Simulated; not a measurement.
HFGeO, SMILES `[OH][Ge][F]` (lower singlet) (charge 0, multiplicity 1). This singlet lies 3.28 eV below the relaxed triplet at the level frozen-core CCSD(T)/cc-pVTZ.

Cartesian coordinates (Å):
```xyz
4

O     -1.0300     0.3117     0.0102
Ge     0.6341     0.9542    -0.0014
F      1.4811    -0.6124    -0.0156
H     -1.0853    -0.6535     0.0069
```
Charge 0, multiplicity 1.

Problem. Give the natural occupations of the active orbitals, the CASSCF energy and the corrected energy for frozen-core SC-NEVPT2@CASSCF(2e,2o)/cc-pVTZ // B3LYP-D3(BJ)/def2-TZVP.

Solution. 
- natural occupations = 1.98, 0.02
- CASSCF energy = -2250.4478 Ha
- corrected energy = -2251.0920 Ha
